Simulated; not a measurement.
The numbers below are computed, except where a source is named.
Minus the highest occupied eigenvalue as an estimate of the ionisation energy, Pt to Pt19+. The LB94 potential has the -1/r tail that LDA and GGA lack but no energy functional. Level of theory: Dirac Kohn-Sham, LB94 model potential, spin-unpolarised, spherical densities, finite nucleus; open shells fill j = l - 1/2 first; Fermi nuclear charge, rms radius 5.427 fm (a radial shooting solver on a logarithmic mesh with Libxc functionals).

[
 {"species": "Pt", "configuration": "[Xe] 4f14 5d9 6s1", "HOMO": "6s1/2", "-e(HOMO) (eV)": "10.572", "<r> (bohr)": "2.77", "IE, NIST (eV)": "8.959", "kind": "exp."},
 {"species": "Pt+", "configuration": "[Xe] 4f14 5d9", "HOMO": "5d5/2", "-e(HOMO) (eV)": "20.191", "<r> (bohr)": "1.65", "IE, NIST (eV)": "18.6", "kind": "exp."},
 {"species": "Pt2+", "configuration": "[Xe] 4f14 5d8", "HOMO": "5d5/2", "-e(HOMO) (eV)": "32.430", "<r> (bohr)": "1.57", "IE, NIST (eV)": "29", "kind": "theory"},
 {"species": "Pt3+", "configuration": "[Xe] 4f14 5d7", "HOMO": "5d5/2", "-e(HOMO) (eV)": "45.849", "<r> (bohr)": "1.50", "IE, NIST (eV)": "43", "kind": "theory"},
 {"species": "Pt4+", "configuration": "[Xe] 4f14 5d6", "HOMO": "5d5/2", "-e(HOMO) (eV)": "60.281", "<r> (bohr)": "1.45", "IE, NIST (eV)": "56", "kind": "theory"},
 {"species": "Pt5+", "configuration": "[Xe] 4f14 5d5", "HOMO": "5d5/2", "-e(HOMO) (eV)": "75.612", "<r> (bohr)": "1.40", "IE, NIST (eV)": "75", "kind": "theory"},
 {"species": "Pt6+", "configuration": "[Xe] 4f14 5d4", "HOMO": "5d3/2", "-e(HOMO) (eV)": "93.863", "<r> (bohr)": "1.32", "IE, NIST (eV)": "91", "kind": "theory"},
 {"species": "Pt7+", "configuration": "[Xe] 4f14 5d3", "HOMO": "5d3/2", "-e(HOMO) (eV)": "111.04", "<r> (bohr)": "1.29", "IE, NIST (eV)": "109", "kind": "theory"},
 {"species": "Pt8+", "configuration": "[Xe] 4f14 5d2", "HOMO": "5d3/2", "-e(HOMO) (eV)": "128.94", "<r> (bohr)": "1.25", "IE, NIST (eV)": "126", "kind": "theory"},
 {"species": "Pt9+", "configuration": "[Xe] 4f14 5d1", "HOMO": "5d3/2", "-e(HOMO) (eV)": "147.51", "<r> (bohr)": "1.22", "IE, NIST (eV)": "145", "kind": "semi-emp."},
 {"species": "Pt10+", "configuration": "[Xe] 4f14", "HOMO": "5p3/2", "-e(HOMO) (eV)": "221.50", "<r> (bohr)": "1.04", "IE, NIST (eV)": "220", "kind": "semi-emp."},
 {"species": "Pt11+", "configuration": "[Kr] 4d10 4f14 5s2 5p5", "HOMO": "5p3/2", "-e(HOMO) (eV)": "243.59", "<r> (bohr)": "1.03", "IE, NIST (eV)": "245", "kind": "theory"},
 {"species": "Pt12+", "configuration": "[Kr] 4d10 4f14 5s2 5p4", "HOMO": "5p3/2", "-e(HOMO) (eV)": "266.16", "<r> (bohr)": "1.01", "IE, NIST (eV)": "269", "kind": "theory"},
 {"species": "Pt13+", "configuration": "[Kr] 4d10 4f14 5s2 5p3", "HOMO": "5p3/2", "-e(HOMO) (eV)": "289.22", "<r> (bohr)": "0.996", "IE, NIST (eV)": "293", "kind": "theory"},
 {"species": "Pt14+", "configuration": "[Kr] 4d10 4f14 5s2 5p2", "HOMO": "5p1/2", "-e(HOMO) (eV)": "333.70", "<r> (bohr)": "0.923", "IE, NIST (eV)": "332", "kind": "theory"},
 {"species": "Pt15+", "configuration": "[Kr] 4d10 4f14 5s2 5p1", "HOMO": "5p1/2", "-e(HOMO) (eV)": "359.03", "<r> (bohr)": "0.911", "IE, NIST (eV)": "358", "kind": "theory"},
 {"species": "Pt16+", "configuration": "[Kr] 4d10 4f14 5s2", "HOMO": "4f7/2", "-e(HOMO) (eV)": "414.19", "<r> (bohr)": "0.494", "IE, NIST (eV)": "392", "kind": "theory"},
 {"species": "Pt17+", "configuration": "[Kr] 4d10 4f13 5s2", "HOMO": "4f7/2", "-e(HOMO) (eV)": "454.88", "<r> (bohr)": "0.485", "IE, NIST (eV)": "445", "kind": "theory"},
 {"species": "Pt18+", "configuration": "[Kr] 4d10 4f12 5s2", "HOMO": "5s1/2", "-e(HOMO) (eV)": "486.55", "<r> (bohr)": "0.837", "IE, NIST (eV)": "479", "kind": "theory"},
 {"species": "Pt19+", "configuration": "[Kr] 4d10 4f12 5s1", "HOMO": "5s1/2", "-e(HOMO) (eV)": "514.90", "<r> (bohr)": "0.828", "IE, NIST (eV)": "507", "kind": "theory"}
]

Reference values: NIST Atomic Spectra Database (exp. = measured, semi-emp. = semi-empirical, theory = theoretical value adopted there). Spin polarisation and multiplet splitting are left out.

Beside tabulated values, note that spin-unpolarised runs miss the spin-polarisation part of the exchange energy of open shells.

Run times: 20 timed runs behind this needed 0.18 to 5.6 s of wall time each (median 0.21 s), on one thread (processor not recorded).
